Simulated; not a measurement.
Correlation energies from several functionals, in hartree. Species: Ag44+ [He] 2s1; Mg [Ne] 3s2. All-electron calculation, non-relativistic Kohn-Sham, exchange-only PBE, spin-polarised, spherical densities, point nucleus. Program: a radial shooting solver on a logarithmic mesh with Libxc functionals. Every spin shell is full or empty, so the densities are truly spherical. Functionals are evaluated on that one density, not self-consistently.

functional      Ag44+        Mg
PW92         -0.36008  -0.88652
PBEsol      -0.077969  -0.48189
P86          -0.26131  -0.46200
AM05         -0.31534  -0.79693
OP (B88)    -0.091123  -0.44292
TPSS        -0.057347  -0.41205
SCAN        -0.062989  -0.41010
r2SCAN      -0.063133  -0.41321
B95          -0.12782  -0.46783

Timing: of two timed runs behind this, the shorter needed 0.11 s of wall time and the longer 0.19 s, on one thread (processor not recorded).
